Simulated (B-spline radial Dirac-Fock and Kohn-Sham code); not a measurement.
L-shell conversion coefficients of At against transition energy

Method: a Dirac-Hartree-Slater potential of the neutral atom with a Latter tail (no hole, which puts coefficients of high multipoles low close above an edge), finite nucleus with surface currents. Computed with a radial B-spline solver. Subshells within 1 keV of threshold and pair formation are left out.

```csv
energy (keV),E1,E2,M1,M2,M3,M4
20,5.62,14300,206,41800,9.84e+06,7.52e+08
20.1,5.55,13900,203,40800,9.52e+06,7.24e+08
25,3.15,4710,106,14500,2.28e+06,1.41e+08
26.4,2.73,3590,90.2,11200,1.60e+06,9.40e+07
50,0.498,155,13.6,587,28300,883000
71.6,0.190,27.4,4.76,119,3280,70700
87.8,0.110,10.4,2.63,49.3,1010,17500
100,0.0775,5.63,1.80,28.4,482,7340
124,0.0438,2.08,0.968,11.6,148,1800
160,0.0225,0.660,0.467,4.17,38.7,361
172,0.0186,0.480,0.380,3.14,26.8,232
173,0.0183,0.468,0.374,3.07,26.0,224
179,0.0168,0.404,0.340,2.69,21.9,182
200,0.0127,0.251,0.248,1.75,12.6,93.9
291,0.00501,0.0546,0.0871,0.438,2.16,11.2
393,0.00249,0.0181,0.0382,0.154,0.583,2.32
462,0.00174,0.0105,0.0246,0.0896,0.300,1.05
471,0.00167,0.00990,0.0234,0.0841,0.278,0.957
500,0.00147,0.00819,0.0199,0.0692,0.219,0.721
558,0.00116,0.00586,0.0148,0.0487,0.143,0.435
817,0.000543,0.00207,0.00541,0.0152,0.0360,0.0853
1000,0.000371,0.00128,0.00318,0.00846,0.0183,0.0389
1410,0.000201,0.000602,0.00130,0.00327,0.00627,0.0115
1840,0.000127,0.000350,0.000650,0.00162,0.00290,0.00489
1970,0.000114,0.000306,0.000544,0.00136,0.00240,0.00397
2000,0.000111,0.000297,0.000523,0.00130,0.00230,0.00379
```

**Question.** How fast do they fall between 1840 and 2000 keV?

**Answer.** As powers of the energy: E1 E^-1.67, E2 E^-1.97, M1 E^-2.60, M2 E^-2.59, M3 E^-2.78, M4 E^-3.05.
